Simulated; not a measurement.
Sm4+, 58 electrons, occupied as [Xe] 4f4. All-electron calculation, scalar-relativistic Kohn-Sham, r2SCAN, spin-polarised, spherical densities, finite nucleus; open shells are filled with parallel spins first (spin-orbit coupling, left out, can overturn this in heavy ions); meta-GGA in the generalised Kohn-Sham scheme; Fermi nuclear charge, rms radius 5.0819 fm. Program: a radial shooting solver on a logarithmic mesh with Libxc functionals.

Local quantities along the radius. ELF = 1/(1 + alpha^2) is the electron localisation function; alpha = (tau - tau_W)/tau_unif compares the Pauli kinetic energy density with that of the uniform gas (summed over spins); 4 pi r^2 rho is in e/bohr. tau is taken from the large components.

| r (bohr) | ELF | alpha | 4 pi r^2 rho |
|---|---|---|---|
| 0.001071 | 0.999 | 0.02404 | 4.057 |
| 0.001227 | 0.999 | 0.02432 | 5.072 |
| 0.001406 | 0.999 | 0.02474 | 6.322 |
| 0.001611 | 0.999 | 0.02535 | 7.855 |
| 0.00186 | 0.999 | 0.02623 | 9.845 |
| 0.002131 | 0.999 | 0.02732 | 12.13 |
| 0.002442 | 0.999 | 0.02871 | 14.87 |
| 0.002797 | 0.999 | 0.03049 | 18.14 |
| 0.00323 | 0.999 | 0.03290 | 22.21 |
| 0.003701 | 0.999 | 0.03581 | 26.70 |
| 0.00424 | 0.998 | 0.03954 | 31.82 |
| 0.004897 | 0.998 | 0.04467 | 37.91 |
| 0.00561 | 0.997 | 0.05103 | 44.22 |
| 0.006428 | 0.996 | 0.05947 | 50.93 |
| 0.007364 | 0.995 | 0.07083 | 57.81 |
| 0.008505 | 0.992 | 0.08754 | 64.95 |
| 0.009744 | 0.988 | 0.1099 | 71.15 |
| 0.01116 | 0.980 | 0.1421 | 76.36 |
| 0.01279 | 0.965 | 0.1893 | 80.14 |
| 0.01477 | 0.934 | 0.2651 | 82.21 |
| 0.01692 | 0.877 | 0.3743 | 82.18 |
| 0.01939 | 0.776 | 0.5369 | 80.41 |
| 0.02221 | 0.630 | 0.7663 | 77.51 |
| 0.02565 | 0.467 | 1.068 | 74.35 |
| 0.02939 | 0.361 | 1.332 | 72.67 |
| 0.03367 | 0.325 | 1.442 | 73.58 |
| 0.03889 | 0.365 | 1.319 | 78.25 |
| 0.04455 | 0.468 | 1.067 | 85.98 |
| 0.05104 | 0.596 | 0.8230 | 95.45 |
| 0.05848 | 0.697 | 0.6593 | 104.0 |
| 0.06753 | 0.744 | 0.5858 | 109.0 |
| 0.07737 | 0.727 | 0.6135 | 107.6 |
| 0.08864 | 0.637 | 0.7545 | 100.5 |
| 0.1016 | 0.487 | 1.026 | 90.83 |
| 0.1173 | 0.357 | 1.343 | 82.78 |
| 0.1344 | 0.345 | 1.378 | 81.37 |
| 0.154 | 0.453 | 1.099 | 86.36 |
| 0.1778 | 0.623 | 0.7779 | 93.73 |
| 0.2037 | 0.729 | 0.6103 | 95.49 |
| 0.2334 | 0.747 | 0.5824 | 87.39 |
| 0.2674 | 0.652 | 0.7304 | 70.70 |
| 0.3088 | 0.394 | 1.240 | 51.34 |
| 0.3538 | 0.218 | 1.893 | 39.73 |
| 0.4053 | 0.272 | 1.636 | 37.80 |
| 0.4643 | 0.524 | 0.9531 | 41.92 |
| 0.5363 | 0.713 | 0.6347 | 45.00 |
| 0.6144 | 0.737 | 0.5971 | 41.91 |
| 0.7039 | 0.655 | 0.7252 | 33.70 |
| 0.8064 | 0.483 | 1.034 | 24.30 |
| 0.9314 | 0.321 | 1.456 | 16.82 |
| 1.067 | 0.315 | 1.476 | 12.95 |
| 1.222 | 0.465 | 1.074 | 10.93 |
| 1.412 | 0.655 | 0.7254 | 9.052 |
| 1.617 | 0.737 | 0.5968 | 6.827 |
| 1.853 | 0.724 | 0.6176 | 4.426 |
| 2.123 | 0.617 | 0.7878 | 2.401 |
| 2.452 | 0.392 | 1.246 | 1.010 |
| 2.809 | 0.158 | 2.307 | 0.3550 |
| 3.218 | 0.037 | 5.098 | 0.09759 |
| 3.687 | 0.005 | 13.59 | 0.02046 |
| 4.258 | 0.000 | 48.28 | 0.002811 |
| 4.879 | 0.000 | 205.0 | 0.0003033 |

On this mesh the ELF has minima near r = 0.034, 0.13, 0.35, 1.1 bohr, which separate the shells, and maxima near 0.068 (0.74), 0.23 (0.75), 0.61 (0.74), 1.6 (0.74).

Timing: the run behind this took 0.27 s of wall time on one thread (processor not recorded).
